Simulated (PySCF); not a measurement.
Species: C4H9B.
Numbering: `[CH2:1]=[C:2]([CH3:3])[BH:4][CH3:5]` (hydrogens: H6, H7 on C1; H8, H9, H10 on C3; H11 on B4; H12, H13, H14 on C5)

A GFN2-xTB structure with every atom displaced at random (by about 0.01 Å) was refined with PySCF, PBE0-D3(BJ)/def2-SVP geometry optimisation, gas phase. Values at the start:

```json
{"coordinate": "C1=C2", "start": "1.303 Å"}
{"coordinate": "C1–H6", "start": "1.097 Å"}
{"coordinate": "C1–H7", "start": "1.099 Å"}
{"coordinate": "C2–C3", "start": "1.505 Å"}
{"coordinate": "C2–B4", "start": "1.596 Å"}
{"coordinate": "C3–H8", "start": "1.094 Å"}
{"coordinate": "B4–C5", "start": "1.552 Å"}
{"coordinate": "B4–H11", "start": "1.159 Å"}
{"coordinate": "C5–H12", "start": "1.093 Å"}
{"coordinate": "C1–C2–C3", "start": "118.7°"}
{"coordinate": "C1–C2–B4", "start": "120.7°"}
{"coordinate": "C2–B4–C5", "start": "120.0°"}
{"coordinate": "C3–C2–B4", "start": "120.6°"}
```

**Question.** How do these coordinates change at the PBE0-D3(BJ)/def2-SVP level?

**Answer.** 
```
coordinate  PBE0-D3(BJ)/def2-SVP (Å or °)  change
    B4–H11                          1.216  +0.057
     C1=C2                          1.348  +0.045
     C2–B4                          1.558  -0.038
     B4–C5                          1.564  +0.012
    C5–H12                          1.102  +0.009
     C3–H8                          1.103  +0.009
     C1–H7                          1.094  -0.005
     C1–H6                          1.098  +0.001
     C2–C3                          1.504  -0.001
  C2–B4–C5                          124.5    +4.5
  C1–C2–B4                          117.3    -3.4
  C1–C2–C3                          121.2    +2.5
  C3–C2–B4                          121.5    +0.9
```

The energy falls by 19.1 kJ/mol over 18 energy and gradient evaluations, the largest force component goes from 0.0500 to 2.6e-04 Eh/bohr, and the atoms move by 0.267 Å rms after alignment. The bond that changes most is B4–H11 (three-coordinate boron to B–H hydrogen), which lengthens by 0.057 Å. Bonds longer at the end by more than 0.005 Å: 7 of 13; shorter: 2. Among the dihedrals that turn most is C2–B4–C5–H14, from -74° to -108°. Rotational constants go from 8362, 3555, 2574 to 8070, 3493, 2513 MHz.

The run used 115 basis functions and 118 SCF cycles in all. The run took 77 s of wall time on one thread of an Arm Neoverse V2, shared host with 96 logical CPUs at a one-minute load of 65, and the process peaked at 0.48 GiB of memory.

No frequency check. The numbers are those of one conformer.
